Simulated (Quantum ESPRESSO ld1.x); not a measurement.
The numbers below are computed, except where a source is named.
Cf80+, configuration [He] 2s2 2p5 3s2 3p6 3d1 (not the ground configuration).

Level of theory: Dirac Kohn-Sham, B86b exchange with PBE correlation, spin-unpolarised, spherical densities, point nucleus; open shells fill j = l - 1/2 first (ld1.x of Quantum ESPRESSO 7.5).

Energy parts (eV):
total: -661366
kinetic: 900771
electron-nucleus: -1611942
Hartree: 56910
exchange-correlation: -7105

Orbitals (lengths in bohr, moments of r in powers of bohr; r(max) is where P^2 peaks):
orbital  occ.  eigenvalue (eV)    r(max)
1s1/2       2          -143152  0.007180
2s1/2       2         -33254.4   0.04365
2p1/2       2         -32476.5   0.03055
2p3/2       3         -27081.9   0.04014
3s1/2       2         -13020.9    0.1199
3p1/2       2         -12723.2    0.1100
3p3/2       4         -11277.1    0.1271
3d3/2       1         -10913.2   0.09564
3d5/2       0         -10608.7    0.1001

The highest occupied level is 3d3/2 at -10913.2 eV. The density falls to 0.001 e/bohr^3 at r = 0.43 bohr.

Cost: the calculation behind this took 0.65 s on one thread (processor not recorded).
